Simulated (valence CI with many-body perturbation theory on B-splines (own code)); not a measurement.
**Ds44+: one-electron terms**

Method: valence CI with perturbative core correlation (CI+MBPT): six valence electrons over a frozen Dirac-Fock core [Kr] 4d10 4f14, radial functions for each j: 9 s, 9 p, 8 d, 6 f, 3 g, 1 h, with the one-electron correlation potential Σ1 (screened to all orders), the two-electron term Σ2, the three-electron term Σ3, Breit, model QED; selected single and double excitations, second order for the rest, scaled by the run's own slope (own B-spline code, finite nucleus).

No measured spectrum was set against this ion. As an estimate, large intervals hold to a few tenths of a per cent, small ones and those within an open d or f shell to about a per cent. The list stops below the first excitations out of the core. The start configuration was taken from a lighter ion of the sequence.

These are the spectroscopic orbitals of the CI (the correlating ones are not listed), shaped by the core and the other valence electrons. h is the expectation value of the core's Dirac-Fock operator, without the valence repulsion; Σ1 is computed up to l = 3 at one energy for each symmetry, that of its lowest orbital but kept below the first core excitation, so for empty shells it is not the orbital's own correlation shift; Breit and QED include the response of the core, and the two lowest orbitals of each symmetry also the frequency dependence of Breit exchange, which makes a step in that column.

| Orbital | h (hartree) | Σ1 (cm⁻¹) | Breit (cm⁻¹) | QED (cm⁻¹) | ⟨r⟩ (bohr) |
| --- | --- | --- | --- | --- | --- |
| 5s1/2 | -87.826 | -28049 | 22981 | 16576 | 0.4430 |
| 6s1/2 | -54.35 | -9774 | 10547 | 7746 | 0.7206 |
| 7s1/2 | -37.052 | -4718 | 5596 | 4208 | 1.067 |
| 8s1/2 | -26.901 | -2707 | 3392 | 2563 | 1.478 |
| 5p1/2 | -83.806 | -28867 | 34798 | 3523 | 0.4465 |
| 6p1/2 | -52.27 | -10070 | 16031 | 1644 | 0.7334 |
| 7p1/2 | -35.85 | -4948 | 8527 | 910 | 1.086 |
| 8p1/2 | -26.144 | -2864 | 5223 | 559 | 1.504 |
| 5p3/2 | -74.63 | -19869 | 14176 | 3537 | 0.5056 |
| 6p3/2 | -47.743 | -7764 | 6890 | 1739 | 0.8067 |
| 7p3/2 | -33.263 | -4017 | 4620 | 991 | 1.174 |
| 8p3/2 | -24.523 | -2393 | 2887 | 621 | 1.606 |
| 5d3/2 | -68.538 | -18452 | 12067 | -479 | 0.5145 |
| 6d3/2 | -44.516 | -7576 | 5991 | -226 | 0.8315 |
| 7d3/2 | -31.359 | -4072 | 3495 | -128 | 1.211 |
| 5d5/2 | -66.94 | -16724 | 8026 | 135 | 0.5291 |
| 6d5/2 | -43.694 | -7006 | 3990 | 77.7 | 0.8486 |
| 7d5/2 | -30.876 | -3790 | 2393 | 48.5 | 1.232 |
| 5f5/2 | -59.552 | -15333 | 4429 | -631 | 0.5375 |
| 6f5/2 | -39.864 | -6681 | 2380 | -331 | 0.8752 |
| 5f7/2 | -59.096 | -14542 | 2371 | -346 | 0.5432 |
| 6f7/2 | -39.62 | -6323 | 1214 | -180 | 0.8816 |
| 5g7/2 | -52.138 |  | 1271 | -178 | 0.5333 |
| 5g9/2 | -52.055 |  | 200 | -91.6 | 0.5353 |

Among the shells of the start configuration 5s2 5p4, Σ1 is largest in size for 5p1/2, where it is 0.16 % of h.

Lowest root of each symmetry, sizes in configuration state functions:

```tsv
J	Parity	Roots	Reference	Variational	Second order	Change by selected CI (cm⁻¹)	Change by second order (cm⁻¹)
0	even	3	23	20754	681641	-19510	-14
1	even	2	46	39302	1770153	-15703	-44
2	even	4	65	60000	2965202	-15902	-34
3	even	1	50	41990	2132441	-27438	-103
4	even	1	36	45962	2207661	-28176	-110
0	odd	2	19	22531	491420	-23815	-20
1	odd	4	51	59626	2080512	-24360	-56
2	odd	4	66	56631	3034205	-23919	-149
3	odd	3	66	54503	3170872	-25065	-129
4	odd	2	56	52176	3174809	-24391	-106
```

Time and hardware: the calculation behind this took 7.2 min (wall time) on one thread of Intel Xeon at 2.3 GHz. The host was shared with other jobs.
